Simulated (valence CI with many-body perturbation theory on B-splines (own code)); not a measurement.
Fr V: one-electron terms

Calculated by valence CI with perturbative core correlation (CI+MBPT): five valence electrons over a frozen Dirac-Fock core [Xe] 4f14 5d10, a basis of 9 s, 9 p, 8 d, 6 f, 3 g, 1 h functions for each j, with the one-electron correlation potential Σ1, the two-electron term Σ2, the three-electron term Σ3, Breit, model QED; selected CI, second order for the rest, scaled by the run's own slope (own B-spline code, finite nucleus).

No measured levels were compared; by estimate levels hold to about 250 cm⁻¹ or 0.2 % of their energy and the worst to 1 %, as in measured heavy ions of charge 2 to 7; those with d or f electrons hold less well. Core correlation moves these levels by up to 11000 cm⁻¹, and in measured spectra 5 to 20 % of such shifts remained as error; rates that hang on mixing are uncertain with them. Among the levels kept, up to 590 cm⁻¹ of a level comes from second order outside the variational space, and about a tenth of that is noise between levels of different J, which matters for small intervals.

These are the spectroscopic orbitals of the CI (the correlating ones are not listed), shaped by the core and the other valence electrons. h is the expectation value of the core's Dirac-Fock operator, without the valence repulsion; Σ1 is computed up to l = 3 at one energy for each symmetry, that of its lowest orbital but kept below the first core excitation, so for empty shells it is not the orbital's own correlation shift; Breit and QED include the response of the core.

```
Orbital  h (hartree)  Σ1 (cm⁻¹)  Breit (cm⁻¹)  QED (cm⁻¹)  ⟨r⟩ (bohr)
  6s1/2      -4.3939     -17077           566         703       1.718
  7s1/2      -2.3208      -3443           163         189       3.476
  8s1/2      -1.4322      -1297          67.2        78.5       5.875
  9s1/2      -0.9765       -656          35.6        41.4       8.838
  6p1/2      -3.7889     -14403           837        43.1       1.914
  7p1/2      -2.0455      -2868           224        10.5       3.919
  8p1/2       -1.296      -1195           102         4.8       6.470
  9p1/2     -0.89803       -630          56.2         2.6       9.602
  6p3/2      -3.5043     -11874           332        68.5       2.097
  7p3/2      -1.9319      -2589          96.9        19.3       4.171
  8p3/2      -1.2387      -1109          53.4         9.0       6.788
  9p3/2     -0.86514       -594          30.0         5.1       9.981
  6d3/2      -2.6243      -4978           101       -17.9       2.762
  7d3/2      -1.5365      -1531          39.0        -6.8       5.212
  8d3/2      -1.0278       -747          20.6        -3.6       8.176
  6d5/2      -2.5796      -4598          35.2        -7.6       2.824
  7d5/2       -1.517      -1449          14.3        -2.9       5.288
  8d5/2      -1.0172       -714           8.2        -1.5       8.267
  5f5/2      -2.8771     -10100          -164       -35.2       2.027
  6f5/2      -1.6134      -2234         -43.8       -11.6       4.715
  5f7/2      -2.8645      -9534          -220       -28.1       2.047
  6f7/2      -1.6082      -2135         -63.6        -9.2       4.736
  5g7/2      -1.3283                     -0.6         0.0       5.353
  5g9/2      -1.3289                     -0.6         0.0       5.349
```

Among the shells of the start configuration 6s2 6p3, Σ1 is largest in size for 6s1/2, where it is 1.8 % of h.

Lowest root of each symmetry, sizes in configuration state functions:

```
   J  Parity  Roots  Reference  Variational  Second order  Change by selected CI (cm⁻¹)  Change by second order (cm⁻¹)
 1/2    even      7         44        39999       2341780                        -14077                           -112
 3/2    even     10         71        39993       4520142                        -12503                           -259
 5/2    even      9         79        39997       6034791                        -11359                           -323
 7/2    even      4         65        39958       5053716                        -12186                           -281
 9/2    even      2         47        38571       4038352                        -13080                           -189
 1/2     odd      4         48        39989       2414603                        -13101                           -108
 3/2     odd      8         75        39999       5778121                        -10421                           -149
 5/2     odd      7         67        39995       6550255                         -9791                           -310
 7/2     odd      6         46        39996       6663602                        -14381                           -295
 9/2     odd      4         21        39265       5457006                        -13651                           -278
11/2     odd      2          7        36629       3980461                        -15341                           -179
```

Timing: the run behind this took 14 min on one thread of Intel Xeon at 2.3 GHz. The host was shared with other jobs.
